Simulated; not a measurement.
One start relaxed at several levels (unnamed code in def2-TZVP with def2 ECPs; the program runs unrestricted): IrS, multiplicity 4.

```xyz
2

Ir    -0.0071    -0.0254    -1.0906
S      0.0071     0.0254     1.0906
```
Charge 0, spin multiplicity 4.

Bonds are judged by distance (1.2 times the sum of covalent radii, 1.32 for bridging hydrogen, 1.5 where pieces are held stiffly; atoms across a flat four-ring of two O, N, S or halogen bridges, and doubly bridged s-block atoms, are not joined).

The multiplicity alone is fixed; the levels may sit in different spatial states. CCSD(T) was run as well and is left out as doubtful (T1 = 0.049).

```tsv
level	first stationary point	lowering from it (kcal/mol)	final structure	point group	Ir–S bonds (Å)	lowest mode (cm⁻¹)	rough cost (core-s, shared machine)
PBE	minimum	0.0	same bonds	C∞v	2.070	524	70
r2SCAN	minimum	0.0	same bonds	C∞v	2.056	544	100
B3LYP (VWN5)	minimum	0.0	same bonds	C∞v	2.073	525	50
PBE0	minimum	0.0	same bonds	C∞v	[?]	[?]	30
```

**Question.** Estimate the withheld PBE0 entries.

**Answer.** 
- PBE0, Ir–S bonds (Å): 2.051
- PBE0, lowest mode (cm⁻¹): 549

No other multiplicity that converged ends lower. Spin–orbit coupling is left out, which matters for heavy atoms.
PBE, B3LYP (VWN5): At the end point <S²> = 3.76.
r2SCAN, PBE0: At the end point <S²> = 3.77.
